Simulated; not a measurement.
Reactions of C₂H₈OSeSi, SMILES `CO[SiH](C)[SeH]`.

Gas-phase electronic energies from the program, PBE0-D4/def2-TZVP geometries. CCSD(T)/CBS is the MP2 limit (def2-TZVPP, def2-QZVPP) plus CCSD(T) − MP2 in def2-TZVPP, frozen cores. This one scheme is used for every species. def2 core potentials past Kr. For Se, Sn outer-core shells are correlated without core-valence functions, which leaves a few kJ/mol of doubt a bond. Scalar relativity is left out up to krypton. Each species was taken in one conformer, which may not be the lowest.

Problem. Order these by ΔE at CCSD(T)/CBS, lowest first. (An estimate is asked.)
A. `CO[SiH](C)[SeH]` + `NBF` → `NB(F)[SeH]` + `CO[SiH2]C`
B. `CO[SiH](C)[SeH]` + `CC(C)[NH][Sn]([Cl])([Cl])[Cl]` → `CO[SiH2][SeH]` + `CC(C)(C)[NH][Sn]([Cl])([Cl])[Cl]`
C. `CO[SiH](C)[SeH]` + `F[SiH2]Cl` → `Cl[SiH2][SeH]` + `CO[SiH](C)F`
D. `CO[SiH](C)[SeH]` + H–F → `CO[SiH](F)[SeH]` + CH₄
E. `CO[SiH](C)[SeH]` + `[NH2][Sn]([F])([F])[F]` → `CO[SiH](C)N` + `[F][Sn]([F])([F])[SeH]`
F. `CO[SiH](C)[SeH]` + `CCO` → `CO[SiH](C)O` + `CC[SeH]`

Solution. D (-33.7 kcal/mol), F (-18.9 kcal/mol), E (-15.0 kcal/mol), C (-1.1 kcal/mol), A (+7.8 kcal/mol), B (+10.7 kcal/mol).

Largest T1 diagnostic: 0.014, for `[NH2][Sn]([F])([F])[F]`.

Wall-clock times of runs on species here: PBE0-D4/def2-TZVP vibrational analysis (15 runs), 1.2 s to 2.9 min each. They ran on 2 to 4 threads of various AMD EPYC, Arm Neoverse and Intel Xeon processors (where recorded), plus one NVIDIA H100 GPU for one of the runs. Some shared hosts and GPUs; development build.
